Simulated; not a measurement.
The gradient vanishes at this geometry of [AlHCl]+.

```xyz
3

Al     0.0000     0.0000     0.1542
H      0.0000     0.0000     1.7005
Cl     0.0000     0.0000    -1.8547
```
Charge +1, spin multiplicity 1.

Q: A frequency calculation with frozen-core CCSD(T)/def2-TZVP, restricted follows. What does it show?

A: Minimum. Vibrational wavenumbers (cm⁻¹): 398, 398, 636, 2080.
